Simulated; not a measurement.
**Nudged elastic band run: SiC₃₂F₂**

Input file:

```yaml
crystal:
  lattice:
    - [9.864, 0.0, 0.0]
    - [-4.932, 8.542475, 0.0]
    - [0.0, 0.0, 11.0]
  atoms:
    - { symbol: C, position: [-0.00081759, 0.00890489, 0.08735448] }
    - { symbol: C, position: [0.16586025, 0.09231149, 0.08750324] }
    - { symbol: C, position: [-0.00088794, 0.2588393, 0.08791302] }
    - { symbol: C, position: [0.16633767, 0.34248129, 0.08716626] }
    - { symbol: C, position: [-0.00084367, 0.50912362, 0.0875412] }
    - { symbol: C, position: [0.16585968, 0.59233374, 0.08786754] }
    - { symbol: C, position: [-0.00080246, 0.75903572, 0.0877492] }
    - { symbol: C, position: [0.16584397, 0.84233535, 0.08790671] }
    - { symbol: C, position: [0.24917971, 0.00902059, 0.08779111] }
    - { symbol: C, position: [0.41586776, 0.09234861, 0.08773904] }
    - { symbol: C, position: [0.24934781, 0.2589527, 0.08717757] }
    - { symbol: C, position: [0.41593323, 0.34234507, 0.08740857] }
    - { symbol: C, position: [0.24935071, 0.50912289, 0.08754311] }
    - { symbol: C, position: [0.41597698, 0.59241543, 0.08762718] }
    - { symbol: C, position: [0.24920017, 0.75901479, 0.08800892] }
    - { symbol: C, position: [0.4158773, 0.84233563, 0.08790885] }
    - { symbol: C, position: [0.4992278, 0.00902108, 0.08779246] }
    - { symbol: C, position: [0.66583861, 0.09231231, 0.08750579] }
    - { symbol: C, position: [0.49918852, 0.25899103, 0.0875352] }
    - { symbol: C, position: [0.66579796, 0.3423458, 0.08740878] }
    - { symbol: C, position: [0.49922074, 0.50901052, 0.08753116] }
    - { symbol: C, position: [0.66587502, 0.59236613, 0.08761142] }
    - { symbol: C, position: [0.49922331, 0.75903541, 0.08775242] }
    - { symbol: C, position: [0.66585453, 0.8423285, 0.08758605] }
    - { symbol: C, position: [0.74910907, 0.00890571, 0.08735629] }
    - { symbol: C, position: [0.9156336, 0.09188054, 0.08699841] }
    - { symbol: C, position: [0.74899117, 0.25895403, 0.08717746] }
    - { symbol: C, position: [0.91553045, 0.34248199, 0.08716374] }
    - { symbol: C, position: [0.74917463, 0.5090111, 0.08753022] }
    - { symbol: C, position: [0.91582283, 0.5924156, 0.08762448] }
    - { symbol: C, position: [0.74921301, 0.75904123, 0.08760014] }
    - { symbol: C, position: [0.91585861, 0.84232787, 0.08758341] }
    - { symbol: Si, position: [1.01389928, 0.28839545, 0.34308903] }
    - { symbol: F, position: [1.07771753, 0.16692592, 0.34921906] }
    - { symbol: F, position: [0.82859244, 0.16698607, 0.34918326] }
basis:
  ecutwfc: 420.0
kpoints:
  mp_grid: { grid: [2, 2, 1] }
hamiltonian:
  xc: lda
  pseudopotentials: { kind: paw, paw: { folder: soft_1 } }
scf:
  occupations: { method: gaussian, width: 0.02 }
  lower_state_search: "off"
neb:
  images: 7
  f_tol: 0.05
  initial_path: idpp
  max_iterations: 22
  final_atoms:
    - { symbol: C, position: [-0.0038525, -0.00522813, 0.08407896] }
    - { symbol: C, position: [0.16281242, 0.07814861, 0.08419667] }
    - { symbol: C, position: [-0.00372442, 0.24449813, 0.08391109] }
    - { symbol: C, position: [0.16290655, 0.32812046, 0.08430741] }
    - { symbol: C, position: [-0.00372419, 0.49530302, 0.08385449] }
    - { symbol: C, position: [0.16291532, 0.57831714, 0.08424188] }
    - { symbol: C, position: [-0.00385038, 0.74490592, 0.084046] }
    - { symbol: C, position: [0.16281925, 0.82819331, 0.08417437] }
    - { symbol: C, position: [0.24617484, -0.00514769, 0.08424773] }
    - { symbol: C, position: [0.41285409, 0.07818956, 0.08421009] }
    - { symbol: C, position: [0.24621421, 0.24479533, 0.08432414] }
    - { symbol: C, position: [0.41283242, 0.32816818, 0.08439828] }
    - { symbol: C, position: [0.24612294, 0.49482884, 0.08459715] }
    - { symbol: C, position: [0.41281006, 0.57816806, 0.0846875] }
    - { symbol: C, position: [0.24622025, 0.74494077, 0.08428401] }
    - { symbol: C, position: [0.41284543, 0.82819949, 0.08439381] }
    - { symbol: C, position: [0.49613861, -0.00517118, 0.08419577] }
    - { symbol: C, position: [0.66270535, 0.07807918, 0.08396155] }
    - { symbol: C, position: [0.49612727, 0.24483427, 0.08417805] }
    - { symbol: C, position: [0.66269649, 0.32814899, 0.08391515] }
    - { symbol: C, position: [0.49613354, 0.4948136, 0.08455542] }
    - { symbol: C, position: [0.66281767, 0.57814818, 0.08440811] }
    - { symbol: C, position: [0.49613685, 0.74484609, 0.08456118] }
    - { symbol: C, position: [0.66282057, 0.82819739, 0.08444356] }
    - { symbol: C, position: [0.74610419, -0.00519136, 0.0841579] }
    - { symbol: C, position: [0.91275047, 0.07796665, 0.08387796] }
    - { symbol: C, position: [0.74566657, 0.24459822, 0.08359783] }
    - { symbol: C, position: [0.91262147, 0.32807034, 0.08465293] }
    - { symbol: C, position: [0.74610079, 0.49482154, 0.08408672] }
    - { symbol: C, position: [0.91274711, 0.57831044, 0.08380524] }
    - { symbol: C, position: [0.74614573, 0.7448349, 0.08438113] }
    - { symbol: C, position: [0.91279392, 0.82816164, 0.0841793] }
    - { symbol: Si, position: [0.94068511, 0.34237526, 0.33989359] }
    - { symbol: F, position: [0.81963603, 0.15694114, 0.34465532] }
    - { symbol: F, position: [0.81856222, 0.40555003, 0.34363057] }
  order_check: false
```

Run as:

```bash
$ dft run input.yaml --threads 2 --pin off --max-ram 5120MiB --backend cpu --events-out ev --progress --plain --runs-dir out
```

Output, in part (warnings, iteration lines):

```
NEB end point (image 0): max|allowed force component| = 7.967e-3 eV/Å (the criterion of neb.relax_end_points is 1.000e-2)
NEB end point (image 8): max|allowed force component| = 1.628e-2 eV/Å (the criterion of neb.relax_end_points is 1.000e-2)
NEB iter   1: max|band force component| = 5.880e-1 eV/Å  barrier→ = 0.0733 eV  barrier← = 0.0730 eV  Δτ_max = 0.2000 Å  (90 SCF iters)
NEB iter   2: max|band force component| = 3.879e-1 eV/Å  barrier→ = 0.0780 eV  barrier← = 0.0776 eV  CI = image 4  Δτ_max = 0.1435 Å  (56 SCF iters)
NEB iter   3: max|band force component| = 3.573e-1 eV/Å  barrier→ = 0.0514 eV  barrier← = 0.0511 eV  CI = image 4  Δτ_max = 0.0678 Å  (56 SCF iters)
NEB iter   4: max|band force component| = 2.909e-1 eV/Å  barrier→ = 0.0450 eV  barrier← = 0.0446 eV  CI = image 4  Δτ_max = 0.0967 Å  (47 SCF iters)
NEB iter   5: max|band force component| = 9.665e-2 eV/Å  barrier→ = 0.0416 eV  barrier← = 0.0412 eV  CI = image 4  Δτ_max = 0.0201 Å  (49 SCF iters)
NEB iter   6: max|band force component| = 5.457e-2 eV/Å  barrier→ = 0.0407 eV  barrier← = 0.0404 eV  CI = image 4  Δτ_max = 0.0199 Å  (41 SCF iters)
NEB iter   7: max|band force component| = 3.716e-2 eV/Å  barrier→ = 0.0403 eV  barrier← = 0.0399 eV  CI = image 4  Δτ_max = 0.0000 Å  (39 SCF iters)
```

It converged. The order of the stationary point at the top wasn't checked. Limits of this set-up: slab without dipole correction, no dispersion correction for a molecule that may bind weakly, PAW files made for another functional.

Final band:

```csv
image,path coordinate (Å),energy (eV)
0,0.00,0.000
1,0.47,0.007
2,0.93,0.022
3,1.40,0.035
4,1.86,0.040
5,2.33,0.035
6,2.80,0.022
7,3.27,0.007
8,3.74,0.000
```

The run took 12 min on 2 threads of Arm Neoverse V1, on a shared host, peak memory 2.6 GiB.
